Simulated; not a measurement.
Isoelectronic series with 13 electrons, each ion in its NIST ground configuration. Calculated with a radial shooting solver on a logarithmic mesh with Libxc functionals: non-relativistic Kohn-Sham, TPSS, spin-polarised, spherical densities, point nucleus; open shells are filled with parallel spins first (spin-orbit coupling, left out, can overturn this in heavy ions); meta-GGA in the generalised Kohn-Sham scheme. Total energies (hartree) and screening constants sigma, defined by e = -(Z - sigma)^2 / (2 n^2) hartree:

ion	configuration	E (hartree)	3p up	3s down
Ni15+	[Ne] 3s2 3p1	-1399.57057	10.223	9.612
As20+	[Ne] 3s2 3p1	-2002.17556	10.149	9.535
Sr25+	[Ne] 3s2 3p1	-2713.13704	10.100	9.483
Tc30+	[Ne] 3s2 3p1	-3532.44589	10.065	9.446
Cd35+	[Ne] 3s2 3p1	-4460.09721	10.038	9.418
I40+	[Ne] 3s2 3p1	-5496.08818	10.018	9.396
Ce45+	[Ne] 3s2 3p1	-6640.4170	10.001	9.378
Eu50+	[Ne] 3s2 3p1	-7893.0826	9.987	9.363
Er55+	[Ne] 3s2 3p1	-9254.0840	9.976	9.351
Ta60+	[Ne] 3s2 3p1	-10723.4208	9.966	9.341
Pt65+	[Ne] 3s2 3p1	-12301.0926	9.958	9.332
Bi70+	[Ne] 3s2 3p1	-13987.0990	9.951	9.324
Ra75+	[Ne] 3s2 3p1	-15781.4398	9.944	9.317
Np80+	[Ne] 3s2 3p1	-17684.1147	9.939	9.311
Cf85+	[Ne] 3s2 3p1	-19695.1238	9.934	9.306

Timing: 15 timed runs behind this needed 0.12 to 0.15 s of wall time each (median 0.14 s), on one thread (processor not recorded).
